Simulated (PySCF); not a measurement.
Relativistic effects on the NMR shieldings of SMILES [BiH3], BiH3

Structure with atom numbers: `[BiH3:1]`. Hydrogens are named by the atom that carries them.

[PySCF 2.14.0: GIAO shieldings; PBE0/pcJ-1 (dyall-v2z on Bi), no solvent, Gaussian nuclear model, PBE0-D3(BJ)/def2-SVP geometry]

Equivalent atoms are averaged.

Isotropic shieldings, non-relativistic:
```
 atoms  σ (ppm)
   Bi1     6996
H(Bi1)    28.19
```

Q: How do these values change with scalar relativity and with spin–orbit coupling?

A: 
```
 atoms  place against the nearest atom past Zn  scalar change  spin change  σ, full (ppm)
   Bi1                                  itself            -23        +5521          12495
H(Bi1)                                  bonded          -0.57        +0.38          27.99
```

Scalar change: spin-free X2C less non-relativistic. Spin change: spin–orbit X2C less spin-free X2C; at a heavy nucleus it also holds the spin-dependent field terms, which shield all compounds of the element alike (a few ppm at F already). At H(Bi1) (bonded): shielded by 0.38 ppm, so its chemical shift falls against a spin-free estimate.

Q: How much does spin–orbit coupling lower the total energy, and what happens to the HOMO–LUMO gap?

A: With screened-nuclear spin–orbit coupling the energy falls by 735.8 eV, nearly all of it in the cores of the heavy atoms; the gap goes from 7.61 to 7.12 eV.

Cost: 3 timed runs behind this (PBE0/pcJ-1 Bi:dyall-v2z NMR shielding; inputs of 4 atoms) took 25 s to 2 min of wall time each, on one thread of Arm Neoverse V1. The hosts were shared, so the times are rough.
